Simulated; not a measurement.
`[F][GeH]([F])[Cl]` + `C=[N][GeH]1[CH2][O]1` → `C=[N][GeH]([F])[Cl]` + `[F][GeH]1[CH2][O]1`  (redistribution)

Gas-phase electronic energies from the program, PBE0-D4/def2-TZVP geometries. CCSD(T)/CBS adds triple-zeta CCSD(T) − MP2 to the extrapolated MP2 energy (def2 sets, frozen cores). DFT in def2-TZVPP. For Ge outer-core shells are correlated without core-valence functions, which leaves a few kJ/mol of doubt a bond. Scalar relativity is left out up to krypton. One conformer a species, not always the lowest.

```tsv
species	PBE0 energy (Eh)
`[F][GeH]([F])[Cl]`	-2737.11358
`C=[N][GeH]1[CH2][O]1`	-2285.71651
`C=[N][GeH]([F])[Cl]`	-2731.25182
`[F][GeH]1[CH2][O]1`	-2291.57693
```

Task: Work out ΔE.

Result: ΔE = (-2731.25182) + (-2291.57693) − (-2737.11358) − (-2285.71651) = 0.00134 Eh = +0.8 kcal/mol. CCSD(T)/CBS gives +1.0 kcal/mol.

Largest T1 diagnostic among the species: 0.015.

Wall-clock times of runs on species here: PBE0-D4/def2-TZVP vibrational analysis (3 runs), 49 s to 1.8 min each. They ran on 2 to 4 threads of Arm Neoverse V1 or Intel Xeon 6975P-C (where recorded). Some shared hosts; development build.
